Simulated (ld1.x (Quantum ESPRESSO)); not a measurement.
## Am (Z = 95), PAW: configuration errors across variants

```json
{"Element": "americium (Am)", "Generator": "ld1.x (Quantum ESPRESSO) 7.5", "Type": "PAW", "Functional": "LDA (PZ)", "Relativity": "scalar-relativistic", "Frozen core": "[Rn]", "Valence charge": "9", "Reference configuration": "5f7 6d0 7s1 7p0 (charge +1)", "Partial waves": "7s (bound): rcut 3.25, rcutus 3.55 bohr; 7s channel at -0.25 Ry: rcut 3.25, rcutus 3.55 bohr; 7p (bound, empty): rcut 3.30, rcutus 4.40 bohr; 7p channel at 0.55 Ry: rcut 3.30, rcutus 4.40 bohr; 6d (bound, empty): rcut 3.20, rcutus 4.25 bohr; 6d channel at 4.15 Ry: rcut 3.20, rcutus 4.25 bohr; 5f (bound): rcut 1.65, rcutus 1.85 bohr; 5f channel at -0.35 Ry: rcut 1.65, rcutus 1.85 bohr", "Local potential": "all-electron potential smoothed inside 2.35 bohr (lloc = -1)", "Core correction": "Bessel-smoothed model core, default radius (core density twice the valence density)", "Augmentation charge": "BESSEL, radius 1.40 bohr"}
```

All-electron excitation energies from the reference (eV): (1) 5f7 6d0 7s0 7p0 12.139; (2) 5f6 6d0 7s0 7p0 35.074; (3) 5f7 6d0 7s0 7p2 0.033.

Tests that are not counted but printed errors over 1 eV. “base”: 5f7 6d0 7s2 7p0 (solver errors, printed error -580 eV). “waves 6d (bound): rcut 3.20, rcutus 5.42 bohr; 6d channel at 4.15 Ry: rcut 3.20, rcutus 5.42 bohr”: 5f7 6d0 7s2 7p0 (solver errors, printed error -580 eV); 5f6 6d1 7s2 7p0 (solver errors, printed error -3.6 eV).

2 further variants failed, have other tests or another functional or relativity, and are left out.

A true bound ghost makes a file unfit for plane-wave use even where its test errors are small: the radial tests pick states by their node count and pass the ghost by. Where a test does run into it, the solver fails or the error is huge.

Errors AE − PS in meV (a dash: test not solved or not reliable):

```csv
change,(1),(2),(3),bound ghosts
base,-19,-944,+6.1,"s, p"
"waves 6d (bound): rcut 3.20, rcutus 5.42 bohr; 6d channel at 4.15 Ry: rcut 3.20, rcutus 5.42 bohr",-19,-944,+6.1,"s, p"
local potential all-electron potential smoothed inside 2.15 bohr (lloc = -1),–,–,–,"s, p"
local potential all-electron potential smoothed inside 4.76 bohr (lloc = -1),–,–,–,none
```

Give the same row for: augmentation PSQ, inside the norm-conserving radii.

-35, -913, -2.2; bound ghosts: s, p. Not counted: 5f7 6d0 7s2 7p0 (solver errors, printed error -566 eV).

Time and hardware: 5 timed runs behind this took 4.1 to 9 s of wall time each (median 5.9 s), on one thread (processor not recorded).
